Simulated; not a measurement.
Values are calculated unless marked as measured or tabulated.
Ar4+, 14 electrons, occupied as [Ne] 3s2 3p2. Code: a radial shooting solver on a logarithmic mesh with Libxc functionals. Model: non-relativistic Kohn-Sham, TPSS, spin-polarised, spherical densities, point nucleus; open shells are filled with parallel spins first; meta-GGA in the generalised Kohn-Sham scheme.

Unscreened Slater integrals over Kohn-Sham orbitals (cm^-1). They are taken over the spin-up orbitals.

| integral | value |
|---|---|
| F0(3p,3p) | 148500 |
| F2(3p,3p) | 76252 |
| F0(3p,3s) | 152630 |
| G1(3p,3s) | 102780 |
| F0(3p,2p) | 199590 |
| F2(3p,2p) | 39049 |
| G0(3p,2p) | 15913 |
| G2(3p,2p) | 16223 |
| F0(3p,2s) | 196430 |
| G1(3p,2s) | 12225 |
| F0(3s,3s) | 157220 |
| F0(3s,2p) | 207160 |
| G1(3s,2p) | 17149 |
| F0(3s,2s) | 204730 |
| G0(3s,2s) | 13706 |
| F0(2p,2p) | 535300 |
| F2(2p,2p) | 249470 |
| F0(2p,2s) | 501850 |
| G1(2p,2s) | 295280 |
| F0(2s,2s) | 479800 |

Derived for the open shells (J is the average intra-shell exchange parameter used in DFT+U). 3p: J = F2/5 = 15250 cm^-1; in LS coupling 1D lies 6 F2/25 = 18300 cm^-1 above 3P.

Run time: the run behind this took 0.09 s of wall time on one thread (processor not recorded).
